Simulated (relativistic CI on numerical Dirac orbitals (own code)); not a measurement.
Line list: Forbidden lines, No⁸⁵⁺

Calculated at this level of theory: Dirac-Coulomb-Breit CI, orbitals from a KLI potential per configuration, a model potential for QED, unscaled Slater integrals (own radial code, finite nucleus).

Configurations in the expansion (outside the closed core [Ne]): 3s²3p⁵, 3s²3p⁴3d, 3s3p⁶, 3s3p⁵3d, 3s3p⁴3d², 3p⁶3d, 3s²3p³3d4p, 3s²3p⁴4s, 3s²3p⁴4p, 3s3p⁴3d4s, 3p⁶4s, 3s²3p⁴4d, 3s²3p³3d4s, 3s²3p²3d²4s, 3s3p³3d²4s, 3s²3p²3d4s², 3s²3p²3d4s4p, 3s²3p²3d4s4d. Double excitations out of closed p, d and f shells are left out; levels of such configurations are missing from the list, as are those of other unlisted configurations, and high levels can miss mixing partners.

```
λ vac (nm)                Lower                Upper  Type   A (s⁻¹)        gf  Branching (%)
   0.49999   3s²3p⁴3d ²D3/2 [2]  3s3p⁴3d² ⁴P5/2 [46]    E2  4.56e+09  1.02e-04            n/a
   0.50756   3s²3p⁴3d ⁴D5/2 [3]  3s3p⁴3d² ⁴F9/2 [43]    E2  5.89e+09  2.27e-04            n/a
   0.50780   3s²3p⁴3d ²D3/2 [2]  3s3p⁴3d² ⁴F7/2 [41]    E2  6.05e+09  1.87e-04            n/a
   0.50789   3s²3p⁴3d ²F7/2 [5]  3s3p⁴3d² ⁴F9/2 [43]    E2  1.11e+10  4.30e-04            n/a
   0.50911   3s²3p⁴3d ²D3/2 [2]  3s3p⁴3d² ⁶D3/2 [39]    E2  3.56e+09  5.53e-05            n/a
   0.51000   3s²3p⁴3d ⁴D5/2 [3]  3s3p⁴3d² ⁴F7/2 [41]    E2  3.58e+09  1.12e-04            n/a
   0.51031   3s²3p⁴3d ⁴D5/2 [3]  3s3p⁴3d² ⁴F5/2 [40]    E2  2.85e+09  6.69e-05            n/a
   0.51059   3s²3p⁴3d ⁴P1/2 [4]  3s3p⁴3d² ⁴F5/2 [40]    E2  3.83e+09  8.98e-05            n/a
   0.69693   3s²3p⁴3d ²F7/2 [7]  3s²3p⁴3d ²F7/2 [31]    M1  4.25e+09  2.47e-04           13.6
   0.69782   3s²3p⁴3d ⁴F9/2 [8]  3s²3p⁴3d ²F7/2 [31]    M1  1.54e+10  8.97e-04           49.2
   0.70524   3s²3p⁴3d ²F7/2 [7]  3s²3p⁴3d ²F5/2 [29]    M1  2.85e+10  1.28e-03           58.7
   0.70604   3s²3p⁴3d ²F7/2 [7]  3s²3p⁴3d ²G9/2 [28]    M1  4.12e+09  3.08e-04           14.8
   0.70696   3s²3p⁴3d ⁴F9/2 [8]  3s²3p⁴3d ²G9/2 [28]    E2  2.32e+09  1.74e-04            8.3
   0.70696   3s²3p⁴3d ⁴F9/2 [8]  3s²3p⁴3d ²G9/2 [28]    M1  1.81e+10  1.36e-03           65.0
   0.70832    3s²3p⁵ ²P°3/2 [1]   3s²3p⁵ ²P°1/2 [13]    E2  6.32e+09  9.50e-05            5.0
   0.70832    3s²3p⁵ ²P°3/2 [1]   3s²3p⁵ ²P°1/2 [13]    M1  4.45e+10  6.69e-04           35.0
   0.70992   3s²3p⁴3d ⁴D5/2 [3]  3s²3p⁴3d ²G7/2 [18]    M1  3.13e+09  1.89e-04           11.3
   0.71058   3s²3p⁴3d ²F7/2 [5]  3s²3p⁴3d ²G7/2 [18]    E2  2.66e+09  1.61e-04            9.6
   0.71058   3s²3p⁴3d ²F7/2 [5]  3s²3p⁴3d ²G7/2 [18]    M1  1.89e+10  1.14e-03           68.2
   0.71340   3s²3p⁴3d ²F7/2 [7]  3s²3p⁴3d ⁴D7/2 [23]    M1  1.36e+10  8.31e-04           26.5
   0.71387   3s²3p⁴3d ⁴D5/2 [3]  3s²3p⁴3d ⁴F3/2 [16]    M1  3.08e+10  9.40e-04           36.4
   0.71434   3s²3p⁴3d ⁴F9/2 [8]  3s²3p⁴3d ⁴D7/2 [23]    M1  1.77e+10  1.09e-03           34.6
   0.71485   3s²3p⁴3d ²P1/2 [9]  3s²3p⁴3d ²P3/2 [25]    M1  1.96e+10  6.00e-04           33.1
   0.71629  3s²3p⁴3d ²D5/2 [10]  3s²3p⁴3d ²F7/2 [31]    M1  5.09e+09  3.13e-04           16.3
   0.72113  3s²3p⁴3d ²D5/2 [10]  3s²3p⁴3d ²D5/2 [30]    M1  1.29e+10  6.04e-04           30.0
   0.72508  3s²3p⁴3d ²D5/2 [10]  3s²3p⁴3d ²F5/2 [29]    M1  1.52e+10  7.19e-04           31.2
   0.72591  3s²3p⁴3d ²P3/2 [11]  3s²3p⁴3d ²D5/2 [30]    M1  1.32e+10  6.24e-04           30.5
   0.72863   3s²3p⁴3d ²D3/2 [6]  3s²3p⁴3d ⁴F3/2 [16]    M1  1.27e+10  4.04e-04           15.0
   0.73247  3s²3p⁴3d ²P3/2 [11]  3s²3p⁴3d ²P3/2 [25]    M1  9.67e+09  3.11e-04           16.3
   0.74165  3s²3p⁴3d ²D5/2 [12]  3s²3p⁴3d ⁴D7/2 [23]    M1  1.33e+10  8.80e-04           26.0
```

Terms are leading LS components. Brackets give the number of a level in order of energy, since labels repeat. The list gives strong lines, with weight on those to low levels, among the lowest 200 of 2246 levels, so that lines to higher ones, which can be the strongest, are missing. Levels whose partners in the same complex of configurations lie outside the list can be far off, and so can their lines. Rates are taken at the computed energies, electric ones in the length gauge.

At this charge energies of transitions that change n are usually good to better than 1 %, and those within a shell (Δn = 0) to a few per cent.

LS names give the leading component of a level, which can be under half, so a name can repeat, a term be missing and a line seem to break the LS rules.

Run time: the run behind this took 2.2 s (wall time) on one thread of Intel Xeon Platinum 8488C (Sapphire Rapids). The host was shared with other jobs.
